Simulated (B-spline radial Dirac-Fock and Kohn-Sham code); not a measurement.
6s photoionisation of Es⁶⁺ near threshold

System: einsteinium as Es⁶⁺, [Rn] 5f7. The computed 6s threshold is 147.5 eV; without correlation, outer thresholds are uncertain by 1 to 2 eV. With an open shell the threshold is an average over the terms of the final ion.

The run's input, task.json:

```json
{"items": [{
  "Z": 99,
  "q": 6,
  "cfg": [[1, 0, 2], [2, 0, 2], [2, 1, 6], [3, 0, 2], [3, 1, 6], [3, 2, 10], [4, 0, 2], [4, 1, 6], [4, 2, 10], [4, 3, 14], [5, 0, 2], [5, 1, 6], [5, 2, 10], [5, 3, 7], [6, 0, 2], [6, 1, 6]],
  "A": 252,
  "rrms": 5.8505,
  "do": ["binding", "quiet", "photo", "scan"],
  "hv": [35.3, 88.6, 124.0, 125.0, 272.0, 294.0, 360.0, 721.0, 1010.0, 1120.0, 1320.0, 1580.0, 1900.0, 2170.0, 2920.0, 4390.0, 4870.0, 6160.0, 13300.0, 20900.0, 22900.0, 36200.0, 37300.0]
}]}
```

Run with: `python xray_run.py task.json out`

Level of theory: independent-particle photoionisation in a Dirac-Hartree-Slater potential with a Latter tail, all multipoles, thresholds from Dirac-Fock ΔSCF; a radial atomic solver. Interchannel coupling and autoionising resonances are not included, so magnitudes near threshold are approximate.

| kinetic energy (eV) | σ (Mb) | β |
| --- | --- | --- |
| 1.5 | 0.0687 | -0.68 |
| 1.9 | 0.0684 | -0.68 |
| 2.3 | 0.0680 | -0.67 |
| 2.9 | 0.0676 | -0.67 |
| 3.7 | 0.0670 | -0.66 |
| 4.6 | 0.0663 | -0.65 |
| 5.7 | 0.0654 | -0.64 |
| 7.2 | 0.0642 | -0.63 |
| 9.0 | 0.0627 | -0.63 |
| 11.2 | 0.0609 | -0.62 |
| 14.0 | 0.0592 | -0.61 |
| 17.5 | 0.0579 | -0.58 |
| 21.9 | 0.0566 | -0.51 |
| 27.4 | 0.0537 | -0.45 |
| 34.2 | 0.0509 | -0.39 |
| 42.8 | 0.0474 | -0.31 |
| 53.5 | 0.0440 | -0.22 |
| 66.9 | 0.0402 | -0.12 |
| 83.7 | 0.0362 | -0.01 |
| 104.7 | 0.0322 | 0.11 |
| 130.9 | 0.0284 | 0.25 |
| 163.6 | 0.0249 | 0.40 |
| 204.6 | 0.0214 | 0.55 |
| 255.8 | 0.0181 | 0.69 |
| 319.9 | 0.0149 | 0.81 |
| 400.0 | 0.0120 | 0.92 |

The cross section shows no minimum in this range. It is largest at the lowest energy, 0.0687 Mb. β ranges from -0.68 (at 1.5 eV) to 0.92.

Run: 4.9 s of CPU time on 1 thread of Neoverse-V1 (shared host), peak memory 0.40 GiB.
